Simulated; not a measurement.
# Hydrogen abstraction

Start structure (C₂H₉Cl₃NSi₂, doublet), relaxed at PBE0-D4/def2-TZVP:

H1  (-2.176, -0.283, 0.066)
C2  (-1.328, -0.847, -0.332)
N3  (-0.115, -0.024, -0.247)
C4  (-0.309, 1.233, -0.981)
Si5  (1.336, -0.905, -0.819)
Si6  (-0.063, 0.586, 1.957)
Cl7  (1.565, 1.847, 1.686)
Cl8  (0.717, -1.277, 2.467)
Cl9  (-0.869, 1.247, 3.788)
H10  (-1.549, -1.125, -1.369)
H11  (-1.205, -1.753, 0.263)
H12  (0.611, 1.817, -0.978)
H13  (-0.612, 1.042, -2.015)
H14  (-1.088, 1.824, -0.488)
H15  (1.306, -0.850, -2.307)
H16  (2.544, -0.223, -0.315)
H17  (1.234, -2.310, -0.377)
(Å)

The step: SiCl₃ ([Cl][Si]([Cl])[Cl]) + C₂H₉NSi (CN(C)[SiH3]) → C₂H₈NSi ([CH2][N]([CH3])[SiH3]) + SiHCl₃ ([Cl][SiH]([Cl])[Cl]); bonds formed: H1–Si6; bonds broken: H1–C2. Basis: def2-TZVPP and def2-QZVPP; cores frozen in the correlated methods; orbitals are unrestricted. Extrapolation: Hartree–Fock as exp(−7.88 √X), correlation as X^−2.97. Energies below are by CCSD(T) at an estimated basis limit (MP2 extrapolated from triple and quadruple zeta, plus CCSD(T) − MP2 in triple zeta).

(1) What are the electronic barrier and the energy of the step, from the start structure to the end structure? (To be estimated.)

T1 diagnostic: at most 0.015. ⟨S²⟩ of the unrestricted Hartree–Fock references: 0.76 to 0.78 (a pure state has 0.75).

Answers

(1) The calculation gives: Barrier 81.6 kJ/mol; step energy 35.4 kJ/mol (uphill); reverse barrier, their difference, 46.2 kJ/mol. Barrier and step energy count from the start structure, the reverse barrier from the end structure.

The saddle point: One imaginary mode of 962i cm⁻¹.
```
  pair  start (Å)  saddle (Å)  end (Å)
H1–Si6       2.97        1.66     1.47
 H1–C2       1.09        1.52     2.67
```

Zero-point energy (harmonic, PBE0-D4): ZPE is 300.5 kJ/mol at the start and 279.7 kJ/mol at the saddle, so the barrier goes from 81.6 to 60.7 kJ/mol.

Radical steps of this kind take place in plasma deposition and etching.

Labels in which every atom is bracketed show which atoms are joined, not bond orders.

For scale, one of the runs: CCSD(T)/def2-TZVPP, 429 basis functions, launched by `dft run in.yaml --threads 11 --pin off --events-out ev --progress --plain --max-ram 174080MiB --backend cuda --devices 0, --max-vram 75GiB`. The run took 53 s on 11 CPU threads of an AMD EPYC 7R13 and one NVIDIA H100 (shared host), with 1.1 GiB of host memory at its peak.
